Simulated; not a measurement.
Values are calculated unless marked as measured or tabulated.
Neutral radon, 86 electrons, occupied as [Rn] (the NIST ground configuration).

Code: a radial shooting solver on a logarithmic mesh with Libxc functionals. Model: scalar-relativistic Kohn-Sham, PBE, spin-polarised, spherical densities, finite nucleus; Fermi nuclear charge, rms radius 5.6915 fm; hard spherical wall at 8 bohr.

Energy parts (eV):
part                       energy
total                  -640756.93
kinetic                 734210.41
electron-nucleus      -1607144.11
Hartree                 243590.51
exchange-correlation    -11413.73

Orbitals (lengths in bohr, moments of r in powers of bohr; r(max) is where P^2 peaks):
1s: occ. 2; eigenvalue (eV) -98551.78; r(max) 0.009128
2s: occ. 2; eigenvalue (eV) -17947.86; r(max) 0.05343
2p: occ. 6; eigenvalue (eV) -15225.81; r(max) 0.04490
3s: occ. 2; eigenvalue (eV) -4401.857; r(max) 0.1508
3p: occ. 6; eigenvalue (eV) -3631.721; r(max) 0.1519
3d: occ. 10; eigenvalue (eV) -2892.051; r(max) 0.1239
4s: occ. 2; eigenvalue (eV) -1049.278; r(max) 0.3375
4p: occ. 6; eigenvalue (eV) -796.9990; r(max) 0.3577
4d: occ. 10; eigenvalue (eV) -519.2860; r(max) 0.3622
4f: occ. 14; eigenvalue (eV) -216.6140; r(max) 0.3208
5s: occ. 2; eigenvalue (eV) -201.3468; r(max) 0.7199
5p: occ. 6; eigenvalue (eV) -127.7174; r(max) 0.8008
5d: occ. 10; eigenvalue (eV) -46.1980; r(max) 0.9349
5f: occ. 0; eigenvalue (eV) 7.0248; r(max) 5.167
6s: occ. 2; eigenvalue (eV) -21.7761; r(max) 1.647
6p: occ. 6; eigenvalue (eV) -7.6534; r(max) 2.064
6d: occ. 0; eigenvalue (eV) 2.6916; r(max) 4.082
7s: occ. 0; eigenvalue (eV) 0.5245; r(max) 4.536

The highest occupied level is 6p at -7.653 eV. The pressure on the wall is 0.0741 GPa. The density falls to 0.001 e/bohr^3 at r = 4.57 bohr. Summed over all electrons, <r^2> = 75.85 bohr^2, which gives a Langevin (diamagnetic) susceptibility term of -60.1 x 10^-6 cm^3/mol.

Run time: the run behind this took 0.28 s of wall time on one thread (processor not recorded).
